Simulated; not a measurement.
Gas-phase reaction R1 + R2 → P1, each structure at its B3LYP-D3(BJ)/def2-TZVP stationary point, reached from a drawn start (curvature not checked).
R1, H2O (SMILES O) (charge 0, multiplicity 1):
```xyz
3

O      0.00000     0.00000     0.38961
H      0.00000     0.76499    -0.19486
H      0.00000    -0.76499    -0.19486
```
P1, BH7O2Sn (SMILES B[O][SnH3].O) (charge 0, multiplicity 1):
```xyz
11

O      0.67571     0.20110     0.12382
Sn    -1.29545     0.12651     0.59839
H     -1.61617    -1.48562     1.02094
H     -2.11785     0.72146    -0.76587
H     -1.40341     1.19674     1.93145
B      1.63203     0.90782     0.74255
H      1.37815     1.60321     1.69108
H      2.75337     0.83035     0.32262
O     -0.22978    -1.62368    -1.70693
H      0.49153    -1.09941    -1.32155
H     -0.26814    -1.37858    -2.63660
```
R2, BH5OSn (SMILES B[O][SnH3]) (charge 0, multiplicity 1):
| atom | x (Å) | y (Å) | z (Å) |
|---|---|---|---|
| O | 0.7826 | -0.5469 | 0.0000 |
| Sn | -1.2222 | -0.5001 | 0.0000 |
| H | -1.6459 | -2.1492 | 0.0000 |
| H | -1.6821 | 0.3213 | -1.4228 |
| H | -1.6821 | 0.3213 | 1.4228 |
| B | 1.5744 | 0.5336 | 0.0000 |
| H | 1.1125 | 1.6492 | 0.0000 |
| H | 2.7628 | 0.3708 | 0.0000 |

P less R. No zero-point or thermal terms; no spin–orbit coupling. One arrangement of each flexible species, with no search for the lowest. No counterpoise correction.

Frozen-core correlation throughout. In cc and def2 sets filled d and f shells under p-block atoms count as core.

Run with an electronic-structure code (Gaussian basis) for Hartree–Fock, density functionals and correlated methods. No computed number here is a measurement. Elements past Kr take the def2 small-core potentials, without spin–orbit coupling.

Total energies in hartree:

```tsv
structure	PBE/def2-TZVPPD	PBE0/def2-TZVPPD	CCSD(T)/def2-TZVPPD
R1	-76.383563	-76.383289	-76.340648
P1	-393.692340	-393.712960	-392.740815
R2	-317.299863	-317.320820	-316.389309
```

Task: Work out the reaction energy at each level in kcal/mol (1 hartree = 627.50947 kcal/mol), and say how far PBE/def2-TZVPPD lies from CCSD(T)/def2-TZVPPD.

Result: 
- PBE/def2-TZVPPD: (-393.692340) − (-76.383563) − (-317.299863) = -0.008914 hartree = -5.59 kcal/mol
- PBE0/def2-TZVPPD: (-393.712960) − (-76.383289) − (-317.320820) = -0.008851 hartree = -5.55 kcal/mol
- CCSD(T)/def2-TZVPPD: (-392.740815) − (-76.340648) − (-316.389309) = -0.010858 hartree = -6.81 kcal/mol
PBE/def2-TZVPPD less CCSD(T)/def2-TZVPPD: 1.22 kcal/mol. CCSD(T)/def2-TZVPPD is the level counted from, the highest shown, and no exact or measured value.

The program is a quantum-chemistry and plane-wave code.
